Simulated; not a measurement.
`CCBCN` + `C=C(O)C=N` → `C=C(C=N)OC` + `CBCN`  (substitution at a C–C bond)

Isolated molecules relaxed with PBE0-D4/def2-TZVP; ΔE leaves out vibrations. CCSD(T)/CBS is the MP2 limit (def2-TZVPP, def2-QZVPP) plus CCSD(T) − MP2 in def2-TZVPP, frozen cores. DFT in def2-TZVPP. B3LYP here is the variant with VWN-RPA as its local correlation; programs differ in this. One conformer a species, not always the lowest.

| level | ΔE (kcal/mol) |
| --- | --- |
| r2SCAN-D4 | 17.6 |
| PBE0-D4 | 18.0 |
| B2PLYP | 16.1 |
| B3LYP | 15.9 |

**Question.** What does CCSD(T)/CBS give? (Best estimate.)

**Answer.** Computed: +16.6 kcal/mol. The listed levels differ from it by 1.0, 1.4, -0.5, -0.7 kcal/mol.

Largest T1 diagnostic among the species: 0.013.

In def2-TZVPP, CCSD(T) changes the Hartree–Fock value by +3.1 kcal/mol (the triples alone add +0.3 kcal/mol) and MP2 changes it by +4.4 kcal/mol.

CCSD(T)/CBS has its own doubt, a few kJ/mol and more with outer-core shells, so smaller differences from it don't rank the levels.

Wall-clock times of runs on species here (10 to 15 atoms): PBE0-D4/def2-TZVPP single point (4 runs), 3.1 to 3.7 s each; CCSD(T)/def2-TZVPP single point (4 runs), 2.8 to 16 min each. They ran on 2 to 4 threads of Arm Neoverse V1 or Arm Neoverse V2. The hosts were shared, so the times are rough. The program was a development build.
